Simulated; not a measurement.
The numbers below are computed, except where a source is named.
All-electron atom: Mc III in [Rn] 5f14 6d9 7s2 7p2 (not the ground configuration).

Level of theory: scalar-relativistic Kohn-Sham, PBE, spin-polarised, spherical densities, finite nucleus; open shells are filled with parallel spins first (spin-orbit coupling, left out, can overturn this in heavy ions); Fermi nuclear charge, rms radius 6.1 fm (estimated from 0.836 A^(1/3) + 0.57 fm) (a radial shooting solver on a logarithmic mesh with Libxc functionals).

Energy parts (hartree):
| part | energy |
|---|---|
| total | -50425.0033 |
| kinetic | 68429.6551 |
| electron-nucleus | -135801.5555 |
| Hartree | 17664.7539 |
| exchange-correlation | -717.8569 |

Orbitals (lengths in bohr, moments of r in powers of bohr; r(max) is where P^2 peaks):
[
 {"orbital": "1s up", "occ.": "1", "eigenvalue (hartree)": "-7602.517", "<r^2>": "0.0001275", "r(max)": "0.004877"},
 {"orbital": "1s down", "occ.": "1", "eigenvalue (hartree)": "-7602.516", "<r^2>": "0.0001275", "r(max)": "0.004877"},
 {"orbital": "2s up", "occ.": "1", "eigenvalue (hartree)": "-1569.789", "<r^2>": "0.001846", "r(max)": "0.03246"},
 {"orbital": "2s down", "occ.": "1", "eigenvalue (hartree)": "-1569.786", "<r^2>": "0.001846", "r(max)": "0.03246"},
 {"orbital": "2p up", "occ.": "3", "eigenvalue (hartree)": "-1155.432", "<r^2>": "0.001988", "r(max)": "0.03070"},
 {"orbital": "2p down", "occ.": "3", "eigenvalue (hartree)": "-1155.429", "<r^2>": "0.001988", "r(max)": "0.03070"},
 {"orbital": "3s up", "occ.": "1", "eigenvalue (hartree)": "-424.2841", "<r^2>": "0.01210", "r(max)": "0.09458"},
 {"orbital": "3s down", "occ.": "1", "eigenvalue (hartree)": "-424.2827", "<r^2>": "0.01210", "r(max)": "0.09459"},
 {"orbital": "3p up", "occ.": "3", "eigenvalue (hartree)": "-314.1892", "<r^2>": "0.01490", "r(max)": "0.1042"},
 {"orbital": "3p down", "occ.": "3", "eigenvalue (hartree)": "-314.1878", "<r^2>": "0.01490", "r(max)": "0.1042"},
 {"orbital": "3d up", "occ.": "5", "eigenvalue (hartree)": "-251.1222", "<r^2>": "0.01282", "r(max)": "0.08664"},
 {"orbital": "3d down", "occ.": "5", "eigenvalue (hartree)": "-251.1203", "<r^2>": "0.01282", "r(max)": "0.08664"},
 {"orbital": "4s up", "occ.": "1", "eigenvalue (hartree)": "-123.5896", "<r^2>": "0.05397", "r(max)": "0.2100"},
 {"orbital": "4s down", "occ.": "1", "eigenvalue (hartree)": "-123.5872", "<r^2>": "0.05397", "r(max)": "0.2100"},
 {"orbital": "4p up", "occ.": "3", "eigenvalue (hartree)": "-88.01738", "<r^2>": "0.06975", "r(max)": "0.2376"},
 {"orbital": "4p down", "occ.": "3", "eigenvalue (hartree)": "-88.01520", "<r^2>": "0.06975", "r(max)": "0.2376"},
 {"orbital": "4d up", "occ.": "5", "eigenvalue (hartree)": "-64.05538", "<r^2>": "0.07538", "r(max)": "0.2407"},
 {"orbital": "4d down", "occ.": "5", "eigenvalue (hartree)": "-64.05289", "<r^2>": "0.07538", "r(max)": "0.2407"},
 {"orbital": "4f up", "occ.": "7", "eigenvalue (hartree)": "-42.32342", "<r^2>": "0.06765", "r(max)": "0.2023"},
 {"orbital": "4f down", "occ.": "7", "eigenvalue (hartree)": "-42.32101", "<r^2>": "0.06764", "r(max)": "0.2023"},
 {"orbital": "5s up", "occ.": "1", "eigenvalue (hartree)": "-33.65055", "<r^2>": "0.2060", "r(max)": "0.4171"},
 {"orbital": "5s down", "occ.": "1", "eigenvalue (hartree)": "-33.64534", "<r^2>": "0.2060", "r(max)": "0.4171"},
 {"orbital": "5p up", "occ.": "3", "eigenvalue (hartree)": "-21.73123", "<r^2>": "0.2808", "r(max)": "0.4818"},
 {"orbital": "5p down", "occ.": "3", "eigenvalue (hartree)": "-21.72666", "<r^2>": "0.2808", "r(max)": "0.4818"},
 {"orbital": "5d up", "occ.": "5", "eigenvalue (hartree)": "-12.90992", "<r^2>": "0.3576", "r(max)": "0.5289"},
 {"orbital": "5d down", "occ.": "5", "eigenvalue (hartree)": "-12.90513", "<r^2>": "0.3574", "r(max)": "0.5289"},
 {"orbital": "6s up", "occ.": "1", "eigenvalue (hartree)": "-7.27187", "<r^2>": "0.8247", "r(max)": "0.8168"},
 {"orbital": "6s down", "occ.": "1", "eigenvalue (hartree)": "-7.25669", "<r^2>": "0.8233", "r(max)": "0.8164"},
 {"orbital": "5f up", "occ.": "7", "eigenvalue (hartree)": "-4.90330", "<r^2>": "0.4967", "r(max)": "0.5767"},
 {"orbital": "5f down", "occ.": "7", "eigenvalue (hartree)": "-4.89595", "<r^2>": "0.4957", "r(max)": "0.5766"},
 {"orbital": "6p up", "occ.": "3", "eigenvalue (hartree)": "-3.93512", "<r^2>": "1.286", "r(max)": "0.9931"},
 {"orbital": "6p down", "occ.": "3", "eigenvalue (hartree)": "-3.91071", "<r^2>": "1.281", "r(max)": "0.9923"},
 {"orbital": "6d up", "occ.": "5", "eigenvalue (hartree)": "-1.54728", "<r^2>": "2.335", "r(max)": "1.244"},
 {"orbital": "6d down", "occ.": "4", "eigenvalue (hartree)": "-1.51023", "<r^2>": "2.302", "r(max)": "1.240"},
 {"orbital": "7s up", "occ.": "1", "eigenvalue (hartree)": "-1.36923", "<r^2>": "4.283", "r(max)": "1.773"},
 {"orbital": "7s down", "occ.": "1", "eigenvalue (hartree)": "-1.31482", "<r^2>": "4.238", "r(max)": "1.762"},
 {"orbital": "7p up", "occ.": "2", "eigenvalue (hartree)": "-0.73828", "<r^2>": "8.156", "r(max)": "2.402"},
 {"orbital": "7p down", "occ.": "0", "eigenvalue (hartree)": "-0.67668", "<r^2>": "8.258", "r(max)": "2.400"}
]

The highest occupied level is 7p up at -20.090 eV. Summed over all electrons, <r^2> = 70.17 bohr^2, which gives a Langevin (diamagnetic) susceptibility term of -55.6 x 10^-6 cm^3/mol. Spin moment in Bohr magnetons: 3. The spin density at the nucleus is -148.15 e/bohr^3 (1s -5.36, 2s -4.04, 3s 4.35, 4s 4.45, 5s 0.76, 6s -60.98, 7s -87.32). The density falls to 0.001 e/bohr^3 at r = 4.18 bohr. The electron density at the nucleus is 5.385e+07 e/bohr^3 (large components only).

Cost: the run behind this took 0.3 s (wall time) on one thread (processor not recorded).
